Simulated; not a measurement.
Cost and result for the atomization energy of `[CH3][GeH2]/[N]=C\O` (12 atoms, 11 bonds).

Cartesian coordinates in Å:
```
C 1.639 1.263 -0.064
Ge -0.143 0.694 0.456
N -0.112 -1.150 0.578
C -0.889 -1.935 -0.017
O -1.914 -1.669 -0.853
H 2.365 0.867 0.647
H 1.877 0.881 -1.058
H 1.708 2.351 -0.077
H -1.191 1.198 -0.583
H -0.550 1.229 1.838
H -0.800 -3.019 0.096
H -1.990 -0.710 -0.962
```

The species carries charge 0 and has multiplicity 1. Correlated methods include outer-core shells of Ge, which these sets cover unevenly. Scalar relativity is left out up to krypton. The structure was optimised at the PBE0-D4/def2-TZVP level. It is one conformer, not always the lowest. Program: an electronic-structure code. All runs use 4 threads of an Arm Neoverse V1 on a shared host. Times are those of one run each, without the atoms' runs, and a repeat can differ threefold. Electronic energies, without spin–orbit coupling; frozen cores. CCSD(T)/CBS adds CCSD(T) − MP2 in def2-TZVPP to the MP2 limit, and its time is that of the two runs behind it. T1 = 0.013. With those shells the extrapolation isn't a true limit. B3LYP takes the VWN-RPA correlation (the form of Gaussian; ORCA's B3LYP/G).

CCSD(T)/CBS is a level of theory with its own doubt, some kJ/mol a heavy atom from the limit and from the frozen cores, so smaller differences don't rank the functionals.

```tsv
level	functions	wall time	atomization (kcal/mol)	difference from CCSD(T)/CBS	per bond
PBE-D4/def2-TZVPP (with forces)	270	3.1 s	1065.8	23.3	2.1
PBE0-D4/def2-TZVPP	270	3.9 s	1041.5	-1.0	-0.1
r2SCAN-D4/def2-TZVPP (with forces)	270	6 s	1042.9	0.4	0.0
B3LYP-D4/def2-TZVPP (with forces)	270	6 s	1041.1	-1.4	-0.1
B2PLYP/def2-TZVPP	270	7.5 s	1030.9	-11.6	-1.1
ωB97X-V/def2-TZVPP	270	9.5 s	1045.3	2.8	0.3
ωB97M-V/def2-TZVPP (with forces)	270	15 s	1041.8	-0.7	-0.1
MP2/def2-QZVPP	527	45 s	1046.5	4.0	0.4
CCSD(T)/def2-TZVPP	270	6.6 min	1016.5	-26.0	-2.4
CCSD(T)/CBS(def2)	–	7.4 min	1042.5	0.0	0.0
```

The D4 term adds +8.7 kcal/mol with B3LYP and +4.6 kcal/mol with PBE0; it sums over pairs of atoms, weighted by their polarisabilities, and B3LYP, whose exchange is more repulsive, gets the larger term. From PBE to PBE0 (25 % exact exchange), in def2-TZVPP and without D4, the atomization energy moves by −23.4 kcal/mol: exact exchange takes away binding that semilocal exchange gives to molecules. In def2-TZVPP, CCSD(T) changes the Hartree–Fock value by +291.4 kcal/mol (the triples alone add +18.0 kcal/mol) and MP2 changes it by +306.1 kcal/mol; breaking electron pairs costs correlation energy, which Hartree–Fock lacks.

For some Ge, Se and Sn compounds the MP2-based and the directly extrapolated limit differ by 10 to 25 kJ/mol.
